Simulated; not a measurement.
Species: Lr65+. Configuration: [Kr] 4d2.

Method: scalar-relativistic Kohn-Sham, LB94 model potential, spin-polarised, spherical densities, finite nucleus; open shells are filled with parallel spins first (spin-orbit coupling, left out, can overturn this in heavy ions); Fermi nuclear charge, rms radius 5.95 fm (estimated from 0.836 A^(1/3) + 0.57 fm); computed with a radial shooting solver on a logarithmic mesh with Libxc functionals.

Energy parts (eV):
kinetic: 1170978.19
electron-nucleus: -2235406.97
Hartree: 153786.40
(The LB94 potential has no energy functional, so no total or exchange-correlation energy is given.)

Orbitals (lengths in bohr, moments of r in powers of bohr; <r^-3> diverges for s and p1/2):
| orbital | occ. | eigenvalue (eV) | <r^-3> | <r> |
|---|---|---|---|---|
| 1s down | 1 | -158236.8 | - | 0.01141 |
| 1s up | 1 | -158236.7 | - | 0.01141 |
| 2s up | 1 | -34217.18 | - | 0.04779 |
| 2s down | 1 | -34216.23 | - | 0.04779 |
| 2p up | 3 | -27940.73 | 78710 | 0.04620 |
| 2p down | 3 | -27939.87 | 78720 | 0.04620 |
| 3s up | 1 | -11777.33 | - | 0.1226 |
| 3s down | 1 | -11776.24 | - | 0.1226 |
| 3p up | 3 | -10060.14 | 20630 | 0.1288 |
| 3p down | 3 | -10059.53 | 20610 | 0.1288 |
| 3d up | 5 | -8865.578 | 2045 | 0.1175 |
| 3d down | 5 | -8863.551 | 2043 | 0.1175 |
| 4s up | 1 | -5586.255 | - | 0.2459 |
| 4s down | 1 | -5581.769 | - | 0.2458 |
| 4p up | 3 | -4960.025 | 7194 | 0.2624 |
| 4p down | 3 | -4954.663 | 7213 | 0.2623 |
| 4d up | 2 | -4486.967 | 712.7 | 0.2603 |
| 4d down | 0 | -4482.058 | 715.4 | 0.2601 |

The highest occupied level is 4d up at -4487.0 eV. For comparison, the ionisation energy in NIST's Atomic Spectra Database is 4540 eV (theoretical). In exact Kohn-Sham theory the highest level is minus the ionisation energy, but local and semilocal functionals leave it too shallow, through self-interaction and a potential that decays too fast; potentials with the right tail come closer. The electron density at the nucleus is 1.785e+07 e/bohr^3 (large components only). The spin density at the nucleus is -164.0 e/bohr^3 (1s 15.8, 2s -169.6, 3s 285.3, 4s -295.5).

The calculation behind this took 0.2 s of wall time on one thread (processor not recorded).
